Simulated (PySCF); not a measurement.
Compound: C₄H₉FOSi.
Geometry (PBE0-D3(BJ)/def2-SVP, Å), atoms numbered from 1 in this order:
```xyz
16
C4H9FOSi angstrom
F      0.6865   -0.4128   -2.3445
Si     0.4135   -1.1101   -0.8885
C     -1.3393   -0.7152   -0.3698
C     -1.4055    0.7116    0.1880
O     -0.4798    0.9504    1.2162
C      0.8548    1.0710    0.7976
C      1.4841   -0.2669    0.3919
H      0.6908   -2.5651   -1.0532
H     -1.6518   -1.4310    0.4100
H     -2.0375   -0.8312   -1.2154
H     -2.3983    0.9099    0.6205
H     -1.2572    1.4413   -0.6351
H      0.9262    1.7899   -0.0448
H      1.4010    1.5120    1.6457
H      1.5489   -0.9231    1.2775
H      2.5125   -0.1183    0.0233
```

Level of theory: PBE0-D3(BJ)/def2-SVP geometry optimisation, gas phase (PySCF 2.14.0).

Masses are those of the commonest isotopes; rigid-rotor values at the optimised geometry. The values belong to one conformer with, in the numbering `[F:1][SiH:2]1[CH2:3][CH2:4][O:5][CH2:6][CH2:7]1`, F1–Si2–C3–C4 -79°, Si2–C3–C4–O5 -54°, C3–C4–O5–C6 73°, C4–O5–C6–C7 -73°.

(1) Give the principal moments of inertia and the rotational constants in cm⁻¹.

(2) Classify the top.

(3) What does the inertial defect say?

(4) Give the other two planar moments, Paa and Pbb, and the rms extents of the mass along the axes.

(5) Where do the levels up to J = 3 lie, in MHz?

(6) Which types of transition are allowed, and where do some lines up to J = 4 fall?

(7) Estimate the classical rotational partition function at 25 K, 100 K and 500 K.

## Answers

(1) Ia = 157.20, Ib = 263.57, Ic = 334.24 u·Å²; 505379 MHz·u·Å²/I gives 3215, 1917 and 1512 MHz, that is A = 0.10724, B = 0.06396, C = 0.05044 cm⁻¹.

(2) An asymmetric top. Ray's parameter κ = (2B − A − C)/(A − C) = -0.524; −1 is the prolate and +1 the oblate limit.

(3) Not planar: Δ = Ic − Ia − Ib = -86.54 u·Å². For a rigid frame Δ = −2 Σ m c², so Σ m c² = 43.27 u·Å² lies off the ab plane: 11.72 from hydrogen and 31.55 from heavier atoms. The atom farthest from that plane is 1.60 Å away.

(4) Paa = Σ m a² = (Ib + Ic − Ia)/2 = 220.30 and Pbb = Σ m b² = (Ia + Ic − Ib)/2 = 113.93 u·Å². With the mass M = 120.04 u, the rms extents √(P/M) along a, b and c are 1.35, 0.97, 0.60 Å.

(5) Above 0(0,0):
J = 1: 1(0,1) 3429, 1(1,1) 4727, 1(1,0) 5132
J = 2: 2(0,2) 10207, 2(1,2) 11180, 2(1,1) 12397, 2(2,1) 16289, 2(2,0) 16370
J = 3: 3(0,3) 20191, 3(1,3) 20814, 3(1,2) 23236, 3(2,2) 26577, 3(2,1) 26963, 3(3,1) 34124, 3(3,0) 34135
The levels of one J sum to (2J + 1)J(J + 1)(A + B + C)/3.

(6) The dipole components are |μa| = 0.25 D, |μb| = 0.00 D, |μc| = 0.69 D; the mirror of this Cs structure is the ac plane, so μb vanishes by symmetry (the 0.01 D computed is a residue) and there are no b-type lines. Intensities carry the squares of the components, which stand as 0.13 : 1.00 (a : c). Some lines, for components of 0.1 D or more:

```
type  branch         J(Ka,Kc)    MHz  lower level (cm⁻¹)
   a       Q  3(2,1) ← 3(2,2)    386               0.887
   a       Q  1(1,0) ← 1(1,1)    405               0.158
   c       Q  3(1,3) ← 3(0,3)    623               0.673
   c       Q  2(1,2) ← 2(0,2)    973               0.340
   a       Q  2(1,1) ← 2(1,2)   1216               0.373
   c       Q  4(2,3) ← 4(1,3)   2663               1.253
   c       Q  3(2,2) ← 3(1,2)   3341               0.775
   c       Q  2(2,1) ← 2(1,1)   3892               0.414
   a       R  2(1,2) ← 1(1,1)   6454               0.158
   a       R  2(0,2) ← 1(0,1)   6778               0.114
   c       Q  3(3,1) ← 3(2,1)   7161               0.899
   a       R  2(1,1) ← 1(1,0)   7264               0.171
   c       R  2(1,1) ← 1(0,1)   8967               0.114
   a       R  3(1,3) ← 2(1,2)   9634               0.373
   a       R  4(1,4) ← 3(1,3)  12771               0.694
   c       R  3(1,2) ← 2(0,2)  13029               0.340
   a       R  4(0,4) ← 3(0,3)  13049               0.673
   a       R  4(2,3) ← 3(2,2)  13654               0.887
   c       R  4(1,3) ← 3(0,3)  17378               0.673
   c       R  3(3,0) ← 2(2,0)  17765               0.546
   c       R  4(2,3) ← 3(1,3)  19417               0.694
   c       R  4(4,0) ← 3(3,0)  24227               1.139
```

(7) Point group Cs, symmetry number σ = 1; q = (√π/σ)·√((kT/h)³/(ABC)), k/h = 20836.6 MHz/K: 6900 at 25 K, 55200 at 100 K, 617000 at 500 K.

Not checked by PBE0-D3(BJ)/def2-SVP frequencies. Constants of a rigid frame at the computed geometry: no zero-point averaging, no centrifugal distortion.

The PBE0-D3(BJ)/def2-SVP geometry optimisation behind this (16 atoms in its input) needed 2.1 min of wall time on one thread of Arm Neoverse N1, with a peak memory of 0.61 GiB. The host was shared, so the time is rough.
